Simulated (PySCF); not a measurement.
**Unknown compound**

An unknown has the formula C6H14O2Si. Its calculated NMR data are:

¹H NMR (400 MHz, computed): δ 4.78 (s, 3H), 2.25 (s, 2H), 1.10 (s, 9H).

¹³C{¹H} NMR (computed): δ 180.3 (C), 52.1 (CH2), 33.8 (C), 30.9 (CH3, 3C).

[PySCF 2.14.0 with density-fitted response routines: σ from GIAO-PBE0/pcSseg-1; coordinates at the GFN2-xTB level; one computed conformer; rapidly exchanging positions averaged; non-relativistic Hamiltonian; no solvent model]

Chemical shifts δ = σref − σ; ¹H, ¹³C against TMS, all at this level.

**Question.** Which candidate is it?
A. CCC(=O)[SiH2]OC(C)C
B. CO[SiH](OC)C1CCC1
C. CC(C)(C)CC(=O)O[SiH3]

**Answer.** C. 

Rings plus π bonds: 1 (no ring in the answer). 4 carbon signals for 6 carbons: some carbons are equivalent by symmetry or fast rotation. Carbon types of the structure: 2 × C, 1 × CH2, 3 × CH3, leaving 3 H on heteroatoms. δC 180.3: carbonyl carbon. δC 52.1: sp3 CH2 α to a carbonyl; the adjacent C=O deshields it moderately. δC 33.8: quaternary sp3 carbon; aliphatic region, no heteroatom directly attached. δC 30.9: methyl carbon; a saturated carbon with 1 carbon neighbour and no heteroatom attached. δH 1.10: hydrogen on a methyl carbon; far from electronegative atoms and π systems.

The others: CO[SiH](OC)C1CCC1 would give 7 signals for carbon-bound and other non-exchanging H, not 3; CCC(=O)[SiH2]OC(C)C would give 5 carbon signals, not 4.

Shifts are as computed. Against solution values, carbons near 30 ppm lie about +3 ppm off and those near 130 ppm about +5 ppm. Of 1211 compounds with measured shifts, 218 miss one by over three times the rms of a fit or turn the order of signals round; such compounds aren't used in these exercises. Multiplicities follow the n + 1 count of equivalent neighbours, as no J values were calculated; m marks all less simple cases, F and P coupling included.

Timing: 3 timed runs behind this (PBE0/pcSseg-1 NMR shielding; inputs of 23 atoms) took 41 to 82 s of wall time each, on one thread of various Arm Neoverse processors. The hosts were shared, so the times are rough.
